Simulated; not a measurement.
One group Y is varied and pulled off as a radical: Y-Bi(OH)2. Gas-phase values, no solvent. Each species was relaxed from one start; no search for lower structures was made at this level. In the def2 sets, heavy atoms carry core potentials. Strings in code marks are SMILES.

Computed with B3LYP-D3(BJ)/def2-TZVP // PBE0-D3(BJ)/def2-SVP. All candidates: neutral, multiplicity 1. B3LYP has the VWN-RPA correlation part, as in Gaussian.

```yaml
HOMO: -6.76 eV
vertical ionisation energy (Delta-SCF): 8.76 eV
LUMO: -1.12 eV
```

Task: Name which member has these values.
A. `C=CC[CH2][Bi]([OH])[OH]`
B. `C[CH](C)[Bi]([OH])[OH]`
C. `CCC[CH2][Bi]([OH])[OH]`
D. `[OH][Bi]([OH])[C](F)(F)F` (H–O–Bi–O torsion 59°, O–Bi–O–H torsion -57°)

Result: B, `C[CH](C)[Bi]([OH])[OH]`. The others give `CCC[CH2][Bi]([OH])[OH]`: -7.01 eV, 8.97 eV, -1.02 eV; `C=CC[CH2][Bi]([OH])[OH]`: -6.96 eV, 8.79 eV, -1.13 eV; `[OH][Bi]([OH])[C](F)(F)F` (H–O–Bi–O torsion 59°, O–Bi–O–H torsion -57°): -8.07 eV, 10.29 eV, -1.82 eV
